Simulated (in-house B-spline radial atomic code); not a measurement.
Settings and results of a run for neutral tennessine. Method: Dirac-Kohn-Sham wB97X, spherical fractional occupations, Fermi nucleus of rms radius 6.1289 fm. Calculated with a B-spline radial code for spherical atoms.

Command:
```bash
python run_scf.py task.json out
```
Settings (nuclear radius in fm, mass in u):
```
Z                117
configuration    [Rn] 5f14 6d10 7s2 7p5
hamiltonian      dirac
method           wb97x
spin_polarised   False
nucleus          fermi
rms_radius       6.1289
atomic_mass      294.21084
speed_of_light   137.035999084
```

Output (hartree, bohr):
```
 radial grid: 76 intervals, B-splines of order 8, outer radius 50 bohr

 iter        energy (Eh)    residual
    1      -53513.472402    4.62e+00
    2      -53523.597152    4.91e-01
    3      -53524.487669    1.74e-01
    4      -53524.553192    7.00e-02
    5      -53524.561125    1.38e-02
    6      -53524.562003    5.42e-03
    7      -53524.562065    4.70e-03
    8      -53524.562121    1.69e-03
    9      -53524.562146    5.03e-04
   10      -53524.562152    2.86e-04
   11      -53524.562154    2.80e-05
   12      -53524.562154    8.96e-06
   13      -53524.562154    2.82e-06
   14      -53524.562154    2.35e-07

 total energy                    -53524.56215
 kinetic                           80776.7566
 electron-nucleus                -152248.7870
 Hartree                           18716.4075
 exact exchange                     -132.3957
 exchange-correlation               -636.5435

 first-order corrections (not in the total)
   Gaunt                           106.1799
   retardation                     -10.5370
   frequency dependence             -3.0581
   Uehling                         -43.8268
   Wichmann-Kroll                    2.8200
   recoil                            0.0441

 orbital      occ     eigenvalue          <r>       <r^2>       <1/r>       r_max    small
 1s1/2      2.000     -7952.2634   0.00898923 0.000119744     209.548    0.004622  2.31e-01
 2s1/2      2.000     -1654.6001    0.0367989  0.00168331     57.2002     0.03165  5.77e-02
 2p1/2      2.000     -1620.4442    0.0280163  0.00105105     58.8264     0.01978  5.89e-02
 2p3/2      4.000     -1104.9710    0.0423773  0.00219781      30.316      0.0328  4.26e-02
 3s1/2      2.000      -449.1509    0.0983918   0.0112726      19.709       0.092  2.03e-02
 3p1/2      2.000      -430.7890    0.0903095  0.00971122     19.9902     0.08296  2.06e-02
 3p3/2      4.000      -305.0445     0.115899   0.0156903     12.4341       0.108  1.57e-02
 3d3/2      4.000      -274.7049    0.0985297   0.0114211     12.3268     0.08128  1.56e-02
 3d5/2      6.000      -254.5698     0.105276   0.0129101     11.3238     0.08721  1.47e-02
 4s1/2      2.000      -131.9957     0.211315   0.0506935     8.30366      0.2042  8.02e-03
 4p1/2      2.000      -122.5982     0.206067   0.0486652     8.29682      0.1979  7.99e-03
 4p3/2      4.000       -86.1817     0.252076   0.0723055     5.74946      0.2432  6.14e-03
 4d3/2      4.000       -71.2452     0.242971   0.0680583     5.58105      0.2292  5.90e-03
 4d5/2      6.000       -65.6763      0.25476   0.0745905      5.2201      0.2404  5.54e-03
 5s1/2      2.000       -36.3387     0.415352    0.193287     3.83426      0.4048  3.11e-03
 5p1/2      2.000       -31.9653     0.419512    0.198093     3.75366      0.4063  3.02e-03
 5p3/2      4.000       -21.2034     0.507184    0.288735     2.77243      0.4896  2.26e-03
 4f5/2      6.000       -46.1548     0.233585   0.0628349     5.01231      0.1952  5.18e-03
 4f7/2      8.000       -44.4953     0.239049   0.0656567     4.87874      0.1999  5.03e-03
 5d3/2      4.000       -14.7405     0.530865    0.319143      2.5754      0.5023  2.01e-03
 5d5/2      6.000       -13.2665     0.555606    0.349274     2.42645      0.5247  1.87e-03
 6s1/2      2.000        -7.7658     0.826148    0.759862     1.74808      0.7873  1.00e-03
 6p1/2      2.000        -6.0585     0.868762    0.843232     1.64734      0.8175  9.11e-04
 6p3/2      4.000        -3.5247       1.0829     1.30999     1.22725       1.003  6.04e-04
 5f5/2      6.000        -5.5005     0.620023    0.443648     2.09074      0.5517  1.44e-03
 5f7/2      8.000        -5.1624     0.634391    0.464367     2.03595      0.5633  1.39e-03
 6d3/2      4.000        -1.4381      1.30723     1.93881     1.00071       1.148  4.13e-04
 6d5/2      6.000        -1.2038      1.39197     2.20332    0.932511       1.211  3.65e-04
 7s1/2      2.000        -1.0588      1.90244     4.07108     0.69501       1.688  2.03e-04
 7p1/2      1.667        -0.5628      2.20124     5.50211    0.594954       1.886  1.50e-04
 7p3/2      3.333        -0.2460      3.17043     11.5596    0.399324       2.576  6.71e-05

 Slater integrals (Eh)
   F0(7s1/2,7s1/2)               0.473543
   F0(7s1/2,7p1/2)               0.437723
   G1(7s1/2,7p1/2)               0.296015
   F0(7s1/2,7p3/2)               0.340344
   G1(7s1/2,7p3/2)               0.133049
   F0(7p1/2,7p1/2)               0.409938
   F0(7p1/2,7p3/2)               0.328414
   G2(7p1/2,7p3/2)               0.134227
   F0(7p3/2,7p3/2)               0.285286
   F2(7p3/2,7p3/2)               0.151831
```

Cost of the run: 42 s on 1 thread of Arm Neoverse N1 (shared host).

For the Dirac Hamiltonian the kinetic term is c α·p + (β - 1)c².

Caution: exact exchange at fractional occupations of open shells leaves self-interaction of up to several eV.
